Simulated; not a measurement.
Consider the ligand exchange at a Zn–N bond: `[BH2][Zn][NH2]` + H–F → `[BH2][Zn][F]` + NH₃.

Calculated with an electronic-structure code (gas phase, PBE0-D4/def2-TZVP geometries, no zero-point term in ΔE). CBS: MP2 limit from def2 TZ/QZ plus the TZ coupled-cluster correction, frozen cores. This one scheme is used for every species. DFT in def2-TZVPP. B3LYP here is the variant with VWN-RPA as its local correlation; programs differ in this. Scalar relativity is left out up to krypton. Each species was taken in one conformer, which may not be the lowest.

| level | ΔE (kcal/mol) | difference from CCSD(T)/CBS |
| --- | --- | --- |
| LDA (SPW92) | -13.9 | 3.3 |
| PBE-D4 | -16.9 | 0.3 |
| BLYP-D4 | -18.7 | -1.5 |
| B97M-V | -20.2 | -3.0 |
| PBE0-D4 | -17.1 | 0.1 |
| r2SCANh-D4 | -18.0 | -0.8 |
| BHLYP-D4 | -19.3 | -2.1 |
| CAM-B3LYP-D4 | -18.8 | -1.6 |
| ωB97X-V | -18.8 | -1.6 |
| PBE-QIDH | -16.8 | 0.4 |
| B3LYP | -19.5 | -2.3 |
| r2SCAN0 | -18.0 | -0.8 |
| BHLYP | -20.0 | -2.8 |
| LC-ωPBE | -18.0 | -0.8 |
| HF/def2-SVP | -23.7 | -6.5 |
| HF/CBS(def2) | -22.9 | -5.7 |
| CCSD(T)/CBS | -17.2 | 0 |

Largest T1 diagnostic among the species: 0.016.

At CCSD(T), def2-SVP lies −3.6 kcal/mol from the extrapolated value and def2-TZVPP +0.6 kcal/mol. In def2-TZVPP, CCSD(T) changes the Hartree–Fock value by +5.5 kcal/mol (the triples alone add +0.7 kcal/mol) and MP2 by +6.7 kcal/mol.

Wall times of runs on species here (2 to 7 atoms): CCSD(T)/def2-SVP single point (2 runs), 0.15 to 0.51 s each; CAM-B3LYP-D4/def2-TZVPP single point (4 runs), 0.2 to 3.3 s each; r2SCANh-D4/def2-TZVPP single point (4 runs), 0.45 to 5 s each; PBE0-D4/def2-TZVP vibrational analysis (4 runs), 1.2 to 79 s each. They ran on 2 threads of various AMD EPYC and Arm Neoverse processors (where recorded). Some hosts were shared, and the program was a development build.
